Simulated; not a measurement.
Species: Re+. Configuration: [Xe] 4f14 5d5 6s1.

Method: Dirac Kohn-Sham, PBE, spin-unpolarised, spherical densities, finite nucleus; open shells are shared between the two j in proportion to 2j + 1; Fermi nuclear charge, rms radius 5.3698 fm; computed with a radial shooting solver on a logarithmic mesh with Libxc functionals.

Energy parts (hartree):
| part | energy |
|---|---|
| total | -16714.6159 |
| kinetic | 18891.9864 |
| electron-nucleus | -41786.2402 |
| Hartree | 6512.3092 |
| exchange-correlation | -332.6713 |

Orbitals (lengths in bohr, moments of r in powers of bohr):
| orbital | occ. | eigenvalue (hartree) | <r> | <r^4> | <r^2> | small-component weight |
|---|---|---|---|---|---|---|
| 1s1/2 | 2 | -2629.046 | 0.01804 | 5.462e-07 | 0.0004481 | 8.02e-02 |
| 2s1/2 | 2 | -455.7642 | 0.07559 | 0.00008128 | 0.006820 | 1.82e-02 |
| 2p1/2 | 2 | -436.2073 | 0.06246 | 0.00004881 | 0.004859 | 1.83e-02 |
| 2p3/2 | 4 | -383.3023 | 0.07054 | 0.00007195 | 0.006057 | 1.65e-02 |
| 3s1/2 | 2 | -105.7297 | 0.1969 | 0.002993 | 0.04448 | 6.01e-03 |
| 3p1/2 | 2 | -96.97789 | 0.1870 | 0.002634 | 0.04075 | 5.96e-03 |
| 3p3/2 | 4 | -85.48891 | 0.2019 | 0.003510 | 0.04730 | 5.43e-03 |
| 3d3/2 | 4 | -70.75679 | 0.1765 | 0.002372 | 0.03659 | 5.32e-03 |
| 3d5/2 | 6 | -68.26279 | 0.1811 | 0.002588 | 0.03839 | 5.17e-03 |
| 4s1/2 | 2 | -22.28793 | 0.4405 | 0.06979 | 0.2193 | 1.99e-03 |
| 4p1/2 | 2 | -18.63250 | 0.4450 | 0.07591 | 0.2256 | 1.90e-03 |
| 4p3/2 | 4 | -15.95239 | 0.4784 | 0.1011 | 0.2604 | 1.70e-03 |
| 4d3/2 | 4 | -9.94357 | 0.4934 | 0.1282 | 0.2822 | 1.50e-03 |
| 4d5/2 | 6 | -9.44833 | 0.5048 | 0.1403 | 0.2952 | 1.45e-03 |
| 4f5/2 | 6 | -1.88712 | 0.5761 | 0.3894 | 0.4128 | 1.05e-03 |
| 4f7/2 | 8 | -1.79482 | 0.5850 | 0.4176 | 0.4262 | 1.03e-03 |
| 5s1/2 | 2 | -3.40939 | 1.037 | 2.148 | 1.209 | 4.56e-04 |
| 5p1/2 | 2 | -2.30501 | 1.138 | 3.289 | 1.466 | 3.78e-04 |
| 5p3/2 | 4 | -1.90209 | 1.240 | 4.684 | 1.743 | 3.22e-04 |
| 5d3/2 | 2 | -0.49635 | 1.812 | 29.08 | 3.909 | 1.53e-04 |
| 5d5/2 | 3 | -0.46223 | 1.882 | 34.17 | 4.223 | 1.43e-04 |
| 6s1/2 | 1 | -0.46597 | 2.867 | 132.1 | 9.285 | 6.12e-05 |

The highest occupied level is 5d5/2 at -12.578 eV. Summed over all electrons, <r^2> = 53.59 bohr^2, which gives a Langevin (diamagnetic) susceptibility term of -42.4 x 10^-6 cm^3/mol. For comparison, the ionisation energy in NIST's Atomic Spectra Database is 16.6 eV (semi-empirical). In exact Kohn-Sham theory the highest level is minus the ionisation energy, but local and semilocal functionals leave it too shallow, through self-interaction and a potential that decays too fast; potentials with the right tail come closer.

Beside tabulated values, note that spin-unpolarised runs miss the spin-polarisation part of the exchange energy of open shells.

Time and hardware: the run behind this took 0.23 s of wall time on one thread (processor not recorded).
